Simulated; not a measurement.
GaMe2Cl (C2H6ClGa). Total charge 0; triplet. Geometry PBE-D4/def2-SVP, that of the neutral singlet; atoms count from 1.

```xyz
10

Ga    0.3231    0.2598    0.3408
C    -1.1772   -0.6870    1.1972
H    -1.0339   -1.7824    1.0916
H    -2.1350   -0.4252    0.7034
H    -1.2370   -0.4361    2.2727
C     0.8407    0.4075   -1.5543
H     0.1174    1.0633   -2.0827
H     0.8167   -0.5853   -2.0473
H     1.8520    0.8450   -1.6512
Cl    1.6332    1.3403    1.7299
```

At PBE0-D4/def2-TZVP a singlet of charge 0 lies 5.16 eV below the triplet at the same geometry.

Question: Estimate the Mulliken populations from the PBE0/def2-TZVP orbitals of the program.

Answer: 
```tsv
atom	charge (e)	spin (α − β)
Ga1	0.01	1.06
C2	-0.44	0.32
H3	0.18	0.01
H4	0.18	0.00
H5	0.18	0.00
C6	-0.44	0.32
H7	0.18	0.01
H8	0.17	0.00
H9	0.18	0.00
Cl10	-0.21	0.27
```
Mulliken values and Mayer orders depend strongly on the basis.

Question: Where does the spin sit?

Answer: Summed by element: Ga 1.06, C 0.65, H 0.03, Cl 0.27, of 2 unpaired in all. Largest on single atoms: Ga1 1.06, C6 0.32, C2 0.32.

Question: And the Mayer bond orders between bonded heavy atoms (over 0.3)?

Answer: Ga1–C2 0.83 (1.97 Å); Ga1–C6 0.83 (1.97 Å); Ga1–Cl10 0.95 (2.19 Å).
